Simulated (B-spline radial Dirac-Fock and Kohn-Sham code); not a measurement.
# Magnetic form factor of the 3d shell of Db⁸⁰⁺

System: the Db⁸⁰⁺ ion, [Ar] 3d7 (predicted ground configuration).

The computed values come from a radial atomic solver: relativistic Hartree-Fock (Dirac-Fock) wave functions, averaged over the configuration. ⟨j_K⟩ is the integral of the 3d radial density with the spherical Bessel function j_K(4πsr), s = sin θ/λ.

```csv
s (Å⁻¹),⟨j0⟩,⟨j2⟩,⟨j4⟩
0,1.0000,0.0000,0.0000
0.05,0.9997,0.0001,0.0000
0.1,0.9989,0.0004,0.0000
0.15,0.9976,0.0010,0.0000
0.2,0.9958,0.0017,0.0000
0.25,0.9934,0.0026,0.0000
0.3,0.9905,0.0038,0.0000
0.35,0.9871,0.0052,0.0000
0.4,0.9832,0.0067,0.0000
0.45,0.9787,0.0085,0.0000
0.5,0.9738,0.0104,0.0000
0.6,0.9625,0.0149,0.0001
0.7,0.9493,0.0200,0.0002
0.8,0.9343,0.0259,0.0003
0.9,0.9176,0.0323,0.0004
1,0.8993,0.0393,0.0007
1.1,0.8795,0.0469,0.0010
1.2,0.8583,0.0548,0.0013
1.4,0.8123,0.0718,0.0024
1.6,0.7621,0.0896,0.0039
```

Radial moments of the shell: ⟨r²⟩ = 0.01440, ⟨r⁴⟩ = 0.0003488, ⟨r⁶⟩ = 1.275e-05 in powers of bohr.
